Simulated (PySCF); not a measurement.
Isomers of C3H9NOSi2. Level of theory: TDDFT CAM-B3LYP/def2-SVPD, vertical, gas phase, core orbitals frozen in the response (PySCF). Geometries: GFN2-xTB; one conformer of each isolated species. Triplets are in the Tamm–Dancoff approximation.

A. `C=N[Si@H]1CC[SiH2]O1`
B. `O[Si@@H]1CC=CN1[SiH3]`
C. `O[Si@@]1(N[SiH3])C=CC1`
D. `O=CN[C@]1([SiH3])C[SiH2]1`

Lowest singlet levels (six at most, fewer where fewer were computed) with oscillator strengths:

1. 211 nm (f 0.003); 194 nm (f 0.008); 186 nm (f 0.090); 177 nm (f 0.006); 173 nm (f 0.030); 172 nm (f 0.010); T1 4.33 eV
2. 222 nm (f 0.216); 218 nm (f 0.031); 210 nm (f 0.010); 205 nm (f 0.029); 192 nm (f 0.047); 189 nm (f 0.024); T1 4.39 eV
3. 307 nm (f 0.000); 186 nm (f 0.004); 182 nm (f 0.138); 169 nm (f 0.027); 167 nm (f 0.031); 165 nm (f 0.034); T1 3.44 eV
4. 231 nm (f 0.005); 219 nm (f 0.056); 211 nm (f 0.021); 198 nm (f 0.050); 192 nm (f 0.014); 190 nm (f 0.014); T1 3.96 eV

Problem. Which spectrum belongs to which structure?

Solution. 1 = C, 2 = D, 3 = A, 4 = B.
- A: S1 at 4.04 eV, HOMO→LUMO (96%); Löwdin shares by element: HOMO nitrogen 56%, carbon 16% or more, silicon 10% or more, hydrogen 6% or more; LUMO carbon 41% or more, nitrogen 32%, hydrogen 14% or more; HOMO -8.52 and LUMO 0.21 eV.
- B: S1 at 5.36 eV, HOMO→LUMO (79%), HOMO→LUMO+1 (9%); Löwdin shares by element: HOMO carbon 55%, nitrogen 28% (atoms not listed hold the other 18%); LUMO silicon 34%, oxygen 24%, hydrogen 15% or more (atoms not listed hold the other 28%); HOMO -7.20 and LUMO 0.89 eV.
- C: S1 at 5.87 eV, HOMO→LUMO+1 (40%), HOMO→LUMO (32%); Löwdin shares by element: HOMO nitrogen 38%, carbon 26% or more, silicon 10% or more (atoms not listed hold the other 27%); LUMO oxygen 25%, silicon 21% or more, carbon 14% or more, hydrogen 13% or more (atoms not listed hold the other 26%); HOMO -8.51 and LUMO 0.74 eV.
- D: S1 at 5.59 eV, HOMO→LUMO (85%); Löwdin shares by element: HOMO carbon 35% or more, silicon 21% or more, nitrogen 16% (atoms not listed hold the other 28%); LUMO silicon 34% or more, hydrogen 20% or more, carbon 9% or more (atoms not listed hold the other 37%); HOMO -7.79 and LUMO 0.63 eV.

Time and hardware: 4 timed runs behind this (TDDFT CAM-B3LYP/def2-SVPD; inputs of 16 atoms) needed 62 s to 2.4 min of wall time each, on one thread of various AMD EPYC and Arm Neoverse processors. The hosts were shared with other jobs.
